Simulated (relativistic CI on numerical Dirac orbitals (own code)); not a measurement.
## Bk23+: computed level list

Computed by Dirac-Coulomb-Breit CI, orbitals from a KLI potential per configuration, QED by a radiative potential, unscaled Slater integrals (own radial code, finite nucleus).

Configuration list (outside the closed core [Kr] 4d10 4f14): 5s2.5p6.5d6, 5s2.5p6.5d5.5f, 5s2.5p5.5d7, 5s2.5p4.5d8, 5s2.5p6.5d5.6s, 5s2.5p6.5d5.5g, 5s.5p6.5d7, 5s2.5p6.5d5.6p, 5s2.5p6.5d4.6s2, 5s2.5p6.5d4.5f.6s, 5p6.5d8, 5s2.5p6.5d5.6d, 5s2.5p6.5d5.7s, 5s.5p6.5d5.6s2, 5s.5p6.5d6.6s, 5p6.5d7.6s. Levels of other configurations are missing.

The lowest level is 5s2.5p6.5d6 3F_4, with 40 % of that term; Hund's rules for 5s2.5p6.5d6 give 5D with J = 4, of which the calculation keeps J, while another term leads.

| No. | Configuration | Term | J | E (cm⁻¹) | % | Landé g |
| --- | --- | --- | --- | --- | --- | --- |
| 1 | 5s2.5p6.5d6 | 3F | 4 | 0 | 40 | 1.263 |
| 2 | 5s2.5p6.5d6 | 3P | 2 | 13146 | 40 | 1.284 |
| 3 | 5s2.5p6.5d6 | 3P | 0 | 45572 | 52 |  |
| 4 | 5s2.5p6.5d6 | 5D | 3 | 99946 | 65 | 1.364 |
| 5 | 5s2.5p6.5d6 | 5D | 4 | 105666 | 44 | 1.179 |
| 6 | 5s2.5p6.5d6 | 5D | 1 | 108257 | 50 | 1.303 |
| 7 | 5s2.5p6.5d6 | 3G | 5 | 123846 | 61 | 1.133 |
| 8 | 5s2.5p6.5d6 | 3H | 6 | 126462 | 68 | 1.111 |
| 9 | 5s2.5p6.5d6 | 3F | 2 | 133195 | 48 | 0.979 |
| 10 | 5s2.5p6.5d6 | 3D | 3 | 136745 | 31 | 1.065 |
| 11 | 5s2.5p6.5d6 | 3P | 0 | 152914 | 70 |  |
| 12 | 5s2.5p6.5d6 | 3P | 1 | 160539 | 62 | 1.182 |
| 13 | 5s2.5p6.5d6 | 3D | 2 | 161796 | 34 | 1.124 |
| 14 | 5s2.5p6.5d6 | 1G | 4 | 164133 | 42 | 1.052 |
| 15 | 5s2.5p6.5d6 | 3F | 3 | 167569 | 55 | 1.066 |
| 16 | 5s2.5p6.5d6 | 5D | 2 | 213359 | 61 | 1.446 |
| 17 | 5s2.5p6.5d6 | 5D | 0 | 218849 | 62 |  |
| 18 | 5s2.5p6.5d6 | 3H | 4 | 229132 | 42 | 1.100 |
| 19 | 5s2.5p6.5d6 | 5D | 3 | 233643 | 28 | 1.204 |
| 20 | 5s2.5p6.5d6 | 3H | 5 | 239163 | 61 | 1.096 |
| 21 | 5s2.5p6.5d6 | 3F | 3 | 248693 | 42 | 0.972 |
| 22 | 5s2.5p6.5d6 | 1I | 6 | 249220 | 68 | 1.052 |
| 23 | 5s2.5p6.5d6 | 3D | 1 | 251998 | 49 | 1.009 |
| 24 | 5s2.5p6.5d6 | 3F | 2 | 260142 | 34 | 1.055 |
| 25 | 5s2.5p6.5d6 | 1G | 4 | 260357 | 51 | 1.053 |
| 26 | 5s2.5p6.5d6 | 3F | 2 | 281685 | 68 | 0.875 |
| 27 | 5s2.5p6.5d6 | 3F | 4 | 292375 | 61 | 1.158 |
| 28 | 5s2.5p6.5d6 | 1D | 2 | 324910 | 80 | 1.028 |
| 29 | 5s2.5p6.5d6 | 3P | 1 | 340393 | 62 | 1.499 |
| 30 | 5s2.5p6.5d6 | 1S | 0 | 356226 | 79 |  |

Energies count from the lowest computed level.

The mean weight of the leading LS term, summed over parents, in these 30 levels is 54 %, and that of the leading jj configuration (from the same eigenvectors) 96 %, so jj coupling describes them better and the LS labels are nominal.

At this charge energies of transitions that change n are usually good to better than 1 %, and those within a shell (Δn = 0) to a few per cent. Terms inside the open d or f shell come out 10 to 20 % too wide with unscaled integrals.

LS names give the leading component of a level, which can be under half, so a name can repeat, a term be missing and a line seem to break the LS rules.

Time and hardware: the calculation behind this needed 3.9 s on one thread (processor not recorded).
